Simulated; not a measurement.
Total energies of Cu(en)(CN)2 (C4H8CuN4) from the program at BLYP-D4/def2-TZVP, gas phase (1 Eh = 27.2114 eV = 2625.5 kJ/mol). The reference geometry is relaxed at PBE-D4/def2-SVP.

| state | geometry | energy (Eh) |
| --- | --- | --- |
| charge 0 doublet | reference | -2016.91961 |
| charge 1 singlet | reference | -2016.63517 |
| charge -1 singlet | reference | -2016.96762 |
| free Cu atom (doublet) | – | -1640.59115 |
| free N atom (quartet) | – | -54.58940 |
| free C atom (triplet) | – | -37.84656 |
| free H atom (doublet) | – | -0.49755 |

(1) Work out the vertical ionisation energy to the singlet.

(2) Work out the vertical electron affinity, to the singlet.

(3) Give the fundamental gap IE − EA, the Mulliken electronegativity (IE + EA)/2 and the hardness (IE − EA)/2.

(4) What is the binding energy per atom against free atoms?

(1) E(charge 1 singlet) − E(charge 0 doublet) = -2016.63517 − (-2016.91961) = 0.28444 Eh = 7.74 eV. For comparison, −ε of the highest occupied level of the spin that leaves is 4.98 eV at this level, 2.76 eV less.

(2) E(charge 0 doublet) − E(charge -1 singlet) = -2016.91961 − (-2016.96762) = 0.04801 Eh = 1.31 eV. The basis lacks diffuse functions, which makes affinities too small.

(3) From the values in Eh: IE − EA = 0.28444 − 0.04801 = 0.23643 Eh = 6.43 eV; (IE + EA)/2 = 4.52 eV; (IE − EA)/2 = 3.22 eV.

(4) Atoms: 1 × (-1640.59115) + 4 × (-54.58940) + 4 × (-37.84656) + 8 × (-0.49755) = -2014.31539 Eh. Binding: -2014.31539 − (-2016.91961) = 2.60422 Eh = 70.86 eV, or 4.17 eV for each of 17 atoms (no zero-point energy, no counterpoise term).

At BLYP-D4/def2-TZVP the highest occupied level of the charge -1 singlet lies above zero (up to 1.64 eV). By energy differences its removal costs 1.31 eV (vertical, to the charge 0 doublet, at BLYP-D4/def2-TZVP), and other spins of that charge weren't run; self-interaction error and the lack of diffuse functions both raise the level.

Run times: 3 timed runs behind this (BLYP-D4/def2-TZVP single point; inputs of 17 atoms) took 6 to 13 s of wall time each, on 4 threads of Arm Neoverse V2. Launch command: `dft run in.yaml --threads 4 --pin off --events-out ev --progress --plain --max-ram 6963MiB`. The hosts were shared with other jobs. The program was a development build.
